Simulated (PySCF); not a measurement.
# Rf⁸⁸⁺: ionisation energy

Rf⁸⁸⁺ [Ne] 3s2 3p4 [3p1/2^2 3p3/2^2, M_J = 2] → Rf⁸⁹⁺ [Ne] 3s2 3p3 [3p1/2^2 3p3/2^1, M_J = 3/2], as a difference of total energies. All numbers are calculated (PySCF 2.14, the two-component X2C-1e Hamiltonian, in an even-tempered Gaussian basis (17 s from 40 bohr⁻², ratio 2.4; 15 p from 52 bohr⁻², ratio 2.4; 4 d from 170 bohr⁻², ratio 2.6; 4 f from 260 bohr⁻², ratio 2.6)). Correlated levels: 1s2 frozen; the 50 highest virtual spinors dropped. "Screened" scales the spin-orbit matrix elements by Boettger's factors to mimic the two-electron term; Breit and QED terms are absent.

| method | ionisation energy (eV) |
| --- | --- |
| GHF (spin-free) | 13869.4 |
| GMP2 (spin-free) | 13871.1 |
| GHF (screened spin-orbit) | 13400.3 |
| GMP2 (screened spin-orbit) | 13401.2 |

Breit and QED terms and the two-electron picture change are absent.

The spin-free rows relax to the high-spin LS determinant and lack the spin-orbit shift.

The labels give the starting determinants; with spin-orbit coupling the two ends relaxed to ⟨J²⟩ = 6.00, ⟨L²⟩ = 3.50, ⟨S²⟩ = 1.53 and ⟨J²⟩ = 3.75, ⟨L²⟩ = 2.77, ⟨S²⟩ = 1.56.

For comparison: 13400 ± 300 eV (theoretical estimate listed by NIST; NIST Atomic Spectra Database, ionization energies).
